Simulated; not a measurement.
The gradient vanishes at this geometry of [SiH5]+ (point group C2v).

```xyz
6

Si    -0.3134     0.0000     0.3078
H      0.1265     0.0000     1.7173
H      0.9498     0.0000    -0.7120
H      0.6214     1.0753    -0.4470
H     -1.5984     0.0000    -0.4193
H      0.6214    -1.0753    -0.4470
```
Charge +1, spin multiplicity 1.

Question: A frequency calculation with frozen-core MP2/6-31G, restricted follows. What does it show?

Answer: First-order saddle, 2032i cm⁻¹. Vibrational wavenumbers (cm⁻¹): 2032i, 755, 755, 813, 924, 1231, 1275, 1818, 1849, 2007, 2303, 2383. The lowest imaginary mode moves mainly H3, H4, H6. Stepping along it and relaxing lowers the energy by 41.3 kcal/mol: it ends as a complex of H3Si + H2 (closest contact Si1···H3 2.3 Å, total charge +1); an H2 unit (H3–H4 0.75 Å) sits side-on at Si1, and the point group is then Cs (very flat minimum (lowest mode 11 cm⁻¹; its symmetry is not resolved)). At the end point: Which piece holds the charge is not read from the run. At the end point: Distances between the pieces and their soft modes are only loosely converged.
